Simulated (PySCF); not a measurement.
A geometry optimisation, step by step.

2-furaldehyde, C₅H₄O₂.
Atom-mapped SMILES: `[O:1]=[CH:2][c:3]1[cH:4][cH:5][cH:6][o:7]1` (hydrogens: H8 on C2; H9 on C4; H10 on C5; H11 on C6)

Computed by this run: PBE0-D3(BJ)/def2-SVP geometry optimisation, gas phase in PySCF 2.14.0; density fitting, grid level 2; the optimiser is geomeTRIC in internal coordinates, started from a GFN2-xTB structure. The frame can shift and turn from step to step; on so coarse a grid that alone can change the energy by a few meV, and forces under 0.02 eV/Å are noise.

Step 0: E = -9325.9343 eV, largest atomic force 0.702 eV/Å
```
atom  x, y, z in Å  |  force x, y, z in eV/Å
O1     -2.720    0.963    0.311    0.046   0.218   0.035
C2     -2.053   -0.022    0.107   -0.107  -0.161  -0.018
C3     -0.609   -0.047    0.022    0.404   0.563   0.069
C4      0.327    0.960    0.143   -0.413  -0.563  -0.071
C5      1.582    0.353   -0.029   -0.196  -0.315  -0.047
C6      1.328   -0.975   -0.243    0.050   0.297   0.050
O7      0.021   -1.225   -0.214   -0.252  -0.030   0.013
H8     -2.511   -1.020   -0.034   -0.223  -0.363  -0.052
H9      0.115    1.992    0.331   -0.200   0.624   0.118
H10     2.541    0.828    0.001    0.629   0.244   0.006
H11     1.985   -1.804   -0.420    0.263  -0.512  -0.102
```

Step 1: E = -9325.9662 eV, largest atomic force 0.183 eV/Å
```
atom  x, y, z in Å  |  force x, y, z in eV/Å
O1     -2.963    1.050    0.308   -0.003  -0.036  -0.006
C2     -2.296    0.065    0.101    0.004   0.085   0.014
C3     -0.841    0.079    0.019   -0.076  -0.165  -0.024
C4      0.086    1.082    0.136    0.020   0.168   0.029
C5      1.354    0.471   -0.040    0.106   0.081   0.009
C6      1.102   -0.857   -0.252   -0.047  -0.140  -0.022
O7     -0.214   -1.102   -0.218    0.044   0.034   0.003
H8     -2.751   -0.947   -0.046    0.018   0.010   0.001
H9     -0.140    2.130    0.328    0.003  -0.062  -0.011
H10     2.333    0.948   -0.014   -0.050  -0.025  -0.003
H11     1.746   -1.716   -0.435   -0.019   0.052   0.010
```

Step 2: E = -9325.9660 eV, largest atomic force 0.128 eV/Å
```
atom  x, y, z in Å  |  force x, y, z in eV/Å
O1     -2.970    1.050    0.309    0.094   0.030   0.000
C2     -2.294    0.071    0.102   -0.068  -0.107  -0.014
C3     -0.840    0.075    0.018   -0.055   0.074   0.018
C4      0.086    1.083    0.137    0.044  -0.046  -0.012
C5      1.355    0.471   -0.041    0.006   0.014   0.004
C6      1.102   -0.859   -0.252   -0.017  -0.011  -0.003
O7     -0.213   -1.105   -0.219   -0.006   0.070   0.011
H8     -2.746   -0.942   -0.046   -0.002  -0.020  -0.003
H9     -0.143    2.129    0.328   -0.007  -0.002   0.000
H10     2.332    0.947   -0.016    0.004  -0.004  -0.002
H11     1.747   -1.715   -0.435    0.007   0.003   0.000
```

Step 3: E = -9325.9666 eV, largest atomic force 0.056 eV/Å
```
atom  x, y, z in Å  |  force x, y, z in eV/Å
O1     -2.965    1.051    0.309    0.031   0.020   0.002
C2     -2.295    0.069    0.102   -0.023  -0.051  -0.007
C3     -0.841    0.075    0.018   -0.022   0.034   0.009
C4      0.086    1.082    0.137    0.028  -0.029  -0.008
C5      1.355    0.471   -0.040   -0.017   0.001   0.003
C6      1.102   -0.859   -0.252   -0.012  -0.011  -0.003
O7     -0.213   -1.105   -0.219    0.011   0.043   0.006
H8     -2.749   -0.943   -0.046   -0.003  -0.009  -0.001
H9     -0.143    2.128    0.328   -0.007   0.003   0.001
H10     2.332    0.947   -0.015    0.005  -0.002  -0.001
H11     1.747   -1.714   -0.435    0.008  -0.001  -0.001
```

Step 4: E = -9325.9667 eV, largest atomic force 0.053 eV/Å
```
atom  x, y, z in Å  |  force x, y, z in eV/Å
O1     -2.962    1.052    0.310   -0.004  -0.001   0.001
C2     -2.295    0.067    0.102    0.004   0.003   0.000
C3     -0.841    0.076    0.019    0.001  -0.024  -0.005
C4      0.085    1.083    0.137    0.013  -0.011  -0.001
C5      1.354    0.471   -0.041    0.044   0.029   0.001
C6      1.102   -0.859   -0.253   -0.044   0.024   0.007
O7     -0.213   -1.103   -0.218   -0.013  -0.026  -0.003
H8     -2.751   -0.945   -0.045    0.001   0.003   0.001
H9     -0.144    2.129    0.328    0.001  -0.004   0.000
H10     2.331    0.947   -0.016    0.001   0.001  -0.001
H11     1.748   -1.715   -0.436   -0.003   0.004   0.001
```

Step 5: E = -9325.9667 eV, largest atomic force 0.050 eV/Å
```
atom  x, y, z in Å  |  force x, y, z in eV/Å
O1     -2.961    1.053    0.311   -0.011  -0.007   0.000
C2     -2.296    0.067    0.102    0.011   0.022   0.003
C3     -0.842    0.076    0.019    0.012  -0.008  -0.003
C4      0.086    1.081    0.136   -0.014   0.047   0.010
C5      1.356    0.472   -0.041   -0.034  -0.017  -0.002
C6      1.101   -0.858   -0.253    0.021  -0.029  -0.006
O7     -0.214   -1.103   -0.219    0.019  -0.011  -0.003
H8     -2.752   -0.945   -0.045    0.002   0.004   0.001
H9     -0.144    2.127    0.328   -0.001   0.001   0.001
H10     2.334    0.947   -0.017   -0.005  -0.002   0.000
H11     1.747   -1.713   -0.436   -0.001   0.000   0.000
```

Step 6: E = -9325.9668 eV, largest atomic force under 0.02 eV/Å
```
atom  x, y, z in Å  |  force x, y, z in eV/Å
O1     -2.961    1.053    0.311   -0.004   0.000   0.001
C2     -2.295    0.067    0.102    0.005   0.002   0.000
C3     -0.841    0.075    0.019   -0.002   0.002   0.000
C4      0.086    1.082    0.137   -0.002   0.002   0.001
C5      1.355    0.471   -0.041   -0.009  -0.005  -0.001
C6      1.101   -0.858   -0.253    0.008  -0.005  -0.001
O7     -0.213   -1.104   -0.219    0.003   0.004   0.001
H8     -2.752   -0.944   -0.045    0.000   0.001   0.000
H9     -0.144    2.127    0.328   -0.001   0.000   0.001
H10     2.333    0.947   -0.017    0.001   0.000   0.000
H11     1.747   -1.714   -0.436    0.001  -0.001  -0.001
```

Q: Summarise the path.

A: The energy falls by 0.75 kcal/mol from step 0 to step 6; nine tenths of that is first reached at step 1. It rises by more than 0.2 meV at step 2. The largest force goes from 0.702 to under 0.02 eV/Å. Among the bonds C5–H10 changes most (a near tie, within 0.001 Å, with another), from 1.070 to 1.088 Å; the atoms move by 0.020 Å rms after alignment.

Q: Follow the three bonds and two angles with the largest change from start to end.

A: 
```tsv
step	E above end (kcal/mol)	largest force (eV/Å)	C5–H10 (Å)	C4–H9 (Å)	C6–H11 (Å)	C2–C3–O7 (°)	O1–C2–C3 (°)
0	0.75	0.702	1.070	1.070	1.073	119.2	125.1
1	0.01	0.183	1.089	1.089	1.089	117.5	123.6
2	0.02	0.128	1.088	1.087	1.087	117.9	124.5
3	0.00	0.056	1.088	1.087	1.087	117.9	124.1
4	0.00	0.053	1.088	1.088	1.088	117.8	123.7
5	0.00	0.050	1.088	1.088	1.088	117.8	123.7
6	0.00	under 0.02	1.088	1.088	1.088	117.9	123.8
```

What follows is the cost of the whole optimisation. Hardware: an Arm Neoverse V2 with one thread, no GPU, shared host. Cost: 39 s wall, 0.62 GiB resident at most.
